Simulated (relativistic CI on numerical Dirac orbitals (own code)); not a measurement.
Energy levels of Ra V

Method of calculation: Dirac-Coulomb-Breit CI, separate exchange-only KLI orbitals for each configuration, model QED (radiative potential, 1s self-energy scaled to tabulated hydrogen-like ionisation energies), valence Slater integrals scaled by 0.85, P86 correlation energy added to each configuration (own radial code, finite nucleus).

Configurations in the expansion (outside the closed core [Xe] 4f14 5d10): 6s2 6p4, 6s 6p5, 6s2 6p3 6d, 6p6, 6s2 6p3 5f, 6s2 6p3 6f, 6s2 6p3 7s, 6s 6p4 6d, 6s2 6p3 7p, 6s2 6p2 5f 6d, 6s 6p4 6f, 6s2 6p3 7d, 6s2 6p3 8s, 6s2 6p2 6d2, 6s2 6p 6d3, 6s2 6p 5f 6d2, 6s2 6p 6d2 6f, 6s2 6p 6d2 7s, 6s 6p2 6d3. Double excitations out of closed p, d and f shells are left out; levels of such configurations are missing from the list, as are those of other unlisted configurations, and high levels can miss mixing partners. These lack a partner that the ground configuration has and come out too high: 6s2 6p3 7p, 6s 6p4 6f, 6s2 6p3 7d, 6s2 6p3 8s.

The lowest level is 6s2 6p4 3P_2, with 73 % of that term; Hund's rules for 6s2 6p4 give 3P with J = 2, in agreement.

| No. | Configuration | Term | J | E (cm⁻¹) | % | Next component (%) | Lifetime (s) |
| --- | --- | --- | --- | --- | --- | --- | --- |
| 1 | 6s2 6p4 | 3P | 2 | 0.0 | 73 | 25 1D |  |
| 2 | 6s2 6p4 | 1S | 0 | 13195.9 | 53 | 45 3P | 1.85e+00 |
| 3 | 6s2 6p4 | 3P | 1 | 49488.6 | 98 | 1 6s 6p4 6d 3P | 4.17e-04 |
| 4 | 6s2 6p4 | 1D | 2 | 56229.1 | 71 | 25 3P | 6.60e-04 |
| 5 | 6s2 6p4 | 3P | 0 | 113165.6 | 52 | 44 1S | 1.22e-04 |
| 6 | 6p3(2D°) 6d | 3F° | 2 | 152858.8 | 28 | 27 3D° | 3.52e-09 |
| 7 | 6p3(4S°) 6d | 5D° | 1 | 154867.4 | 35 | 24 3P° | 1.32e-09 |
| 8 | 6p3(4S°) 6d | 5D° | 3 | 155783.5 | 32 | 26 3F° | 2.90e-09 |
| 9 | 6p3(2P°) 6d | 3P° | 0 | 156518.7 | 45 | 43 5D° | 1.10e-07 |
| 10 | 6p3(2P°) 6d | 3P° | 2 | 158314.7 | 29 | 24 3D° | 6.03e-10 |
| 11 | 6p3(2D°) 5f | 3G | 3 | 159588.0 | 33 | 30 3F |  |
| 12 | 6p3(4S°) 6d | 5D° | 4 | 159605.4 | 40 | 40 3F° |  |
| 13 | 6p3(4S°) 5f | 5F | 4 | 162019.1 | 36 | 28 3G | 2.82e-06 |
| 14 | 6p3(4S°) 5f | 5F | 2 | 164291.7 | 42 | 24 3F |  |
| 15 | 6p3(4S°) 5f | 5F | 5 | 165680.3 | 43 | 39 3G | 2.30e-06 |
| 16 | 6p3(4S°) 5f | 5F | 1 | 166026.3 | 48 | 40 3D | 5.43e-07 |
| 17 | 6p3(2P°) 5f | 3D | 3 | 166936.6 | 34 | 30 3F | 1.01e-06 |
| 18 | 6p3(4S°) 6d | 3D° | 1 | 172741.8 | 25 | 23 3P° | 5.86e-10 |
| 19 | 6s2 6p3 6d | 3D° | 3 | 175354.5 | 26 | 22 3G° | 7.92e-11 |
| 20 | 6p3(4S°) 5f | 3F | 4 | 175551.2 | 35 | 26 1G | 1.07e-06 |
| 21 | 6p3(4S°) 5f | 3F | 2 | 178447.2 | 44 | 21 1D | 3.77e-07 |
| 22 | 6p3(2P°) 7s | 3P° | 2 | 179330.4 | 24 | 23 5S° | 2.28e-08 |
| 23 | 6s 6p5 | 3P° | 2 | 183793.6 | 31 | 15 6s2 6p3 7s 3P° | 1.29e-10 |
| 24 | 6p3(4S°) 7s | 3S° | 1 | 187844.2 | 28 | 21 1P° | 5.69e-11 |
| 25 | 6p3(4S°) 6d | 3D° | 1 | 191324.2 | 27 | 22 6s 6p5 3P° | 3.83e-10 |
| 26 | 6p3(4S°) 6d | 5D° | 0 | 199598.5 | 37 | 35 1S° | 2.31e-09 |
| 27 | 6p3(2D°) 6d | 3F° | 2 | 200327.0 | 45 | 29 3D° | 1.01e-09 |
| 28 | 6p3(2D°) 6d | 3D° | 1 | 201876.3 | 57 | 17 5D° | 4.97e-10 |
| 29 | 6p3(2D°) 6d | 3F° | 3 | 202643.5 | 53 | 35 5D° | 8.17e-10 |
| 30 | 6p3(2D°) 5f | 3G | 3 | 204888.7 | 43 | 33 5F | 5.73e-07 |
| 31 | 6p3(4S°) 6d | 5D° | 4 | 205115.5 | 44 | 38 3G° | 1.40e-05 |
| 32 | 6p3(2D°) 6d | 3D° | 3 | 205392.2 | 74 | 20 3G° | 6.88e-08 |
| 33 | 6p3(2D°) 5f | 3F | 2 | 205692.7 | 55 | 29 5F | 3.43e-07 |
| 34 | 6p3(4S°) 5f | 5F | 4 | 206215.9 | 45 | 32 3G | 1.05e-06 |
| 35 | 6p3(2D°) 5f | 1P | 1 | 209031.3 | 43 | 36 5F | 2.01e-07 |
| 36 | 6p3(4S°) 5f | 5F | 5 | 209079.5 | 42 | 33 3H | 8.64e-07 |
| 37 | 6p3(2D°) 6d | 3D° | 1 | 209353.9 | 32 | 30 1P° | 4.57e-10 |
| 38 | 6p3(2D°) 6d | 3P° | 0 | 209420.2 | 40 | 34 1S° | 1.20e-09 |
| 39 | 6p3(2D°) 6d | 3F° | 4 | 209902.8 | 62 | 21 3G° | 1.62e-06 |
| 40 | 6p3(2D°) 5f | 3F | 4 | 210200.8 | 60 | 26 3H | 6.96e-07 |
| 41 | 6p3(2D°) 5f | 3D | 3 | 212859.1 | 45 | 17 3F | 7.47e-08 |
| 42 | 6p3(2D°) 6d | 1G° | 4 | 213451.3 | 50 | 33 3F° | 3.91e-07 |
| 43 | 6p3(2D°) 6d | 3G° | 5 | 214117.8 | 98 | 1 6s2 6p2 5f 6d 3G° | 7.85e-07 |
| 44 | 6p3(2D°) 5f | 3G | 5 | 215911.2 | 78 | 15 3H | 4.07e-07 |
| 45 | 6p3(2P°) 6d | 3F° | 2 | 216116.6 | 36 | 34 1D° | 2.46e-10 |

Energies count from the lowest computed level; ° marks odd parity; lifetimes are radiative, by E1, M1, E2 decay to levels of this space only; some are left blank where a channel outside the calculation adds to the decay or the decay crosses a small, uncertain gap. Percentages are summed over parent terms; the parents shown are those of the largest component, closed shells are left out there.

The mean weight of the leading LS term, summed over parents, in these 45 levels is 46 %, and that of the leading jj configuration (from the same eigenvectors) 78 %, so jj coupling describes them better and the LS labels are nominal.

At this charge configurations can still be misplaced by up to about 7 % of their energy. Levels and lines within the n = 5 or 6 shells can be off by up to 10 % or somewhat more, and those that change n by about 2 %, since core polarisation is missing. Levels that differ in their count of f electrons can be misplaced by several ten thousand cm⁻¹, since the correlation energy of f electrons is missing or only estimated; rates across such gaps can be off by orders of magnitude.

LS names give the leading component of a level, which can be under half, so a name can repeat, a term be missing and a line seem to break the LS rules.

Time and hardware: the run behind this took 4.9 s of wall time on one thread of Arm Neoverse N1. The host was shared with other jobs, which can slow a run.
